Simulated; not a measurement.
Ionisation ladder of lutetium, from Lu to Lu10+. Each ion is in the ground configuration listed by NIST, and IE = E(next ion) - E(this ion). Method: Dirac Kohn-Sham, PBEsol, spin-unpolarised, spherical densities, point nucleus; open shells fill j = l - 1/2 first; computed with a radial shooting solver on a logarithmic mesh with Libxc functionals.

| species | configuration | IE, Delta-SCF (eV) | -e(HOMO) (eV) | HOMO | IE, NIST (eV) | kind | error (eV) |
|---|---|---|---|---|---|---|---|
| Lu | [Xe] 4f14 5d1 6s2 | 5.487 | 1.887 | 5d3/2 | 5.426 | exp. | +0.061 |
| Lu+ | [Xe] 4f14 6s2 | 14.290 | 11.083 | 6s1/2 | 14.13 | semi-emp. | +0.160 |
| Lu2+ | [Xe] 4f14 6s1 | 20.923 | 17.554 | 6s1/2 | 20.959 | exp. | -0.036 |
| Lu3+ | [Xe] 4f14 | 45.940 | 35.519 | 4f7/2 | 45.25 | semi-emp. | +0.691 |
| Lu4+ | [Xe] 4f13 | 68.390 | 56.778 | 4f7/2 | 66.8 | semi-emp. | +1.590 |
| Lu5+ | [Xe] 4f12 | 108.44 | 80.362 | 4f7/2 | 98 | theory | +10.4 |
| Lu6+ | [Kr] 4d10 4f13 5s2 5p4 | 113.16 | 92.657 | 4f7/2 | 117 | theory | -3.8 |
| Lu7+ | [Kr] 4d10 4f13 5s2 5p3 | 130.30 | 111.70 | 4f7/2 | 136 | theory | -5.7 |
| Lu8+ | [Kr] 4d10 4f13 5s2 5p2 | 145.10 | 131.41 | 4f7/2 | 159 | theory | -13.9 |
| Lu9+ | [Kr] 4d10 4f12 5s2 5p2 | 179.33 | 159.10 | 4f7/2 | 185 | theory | -5.7 |
| Lu10+ | [Kr] 4d10 4f12 5s2 5p1 | 198.81 | 181.13 | 4f7/2 | 205 | theory | -6.2 |

Reference values: NIST Atomic Spectra Database (exp. = measured, semi-emp. = semi-empirical, theory = theoretical value adopted there). The ionisation energy per charge of the ion left behind rises most, in proportion, at Lu3+ ([Xe] 4f14), from 6.974 to 11.485 eV. Against the entries that are not theoretical the mean signed error is +1.2 % and the largest +2.4 %. Spin polarisation and multiplet splitting are left out, so open shells lie too high by an amount that depends on their filling.

Beside tabulated values, note that spin-unpolarised runs miss the spin-polarisation part of the exchange energy of open shells.

Timing: 12 timed runs behind this took 0.21 to 5.5 s of wall time each (median 0.22 s), on one thread (processor not recorded).
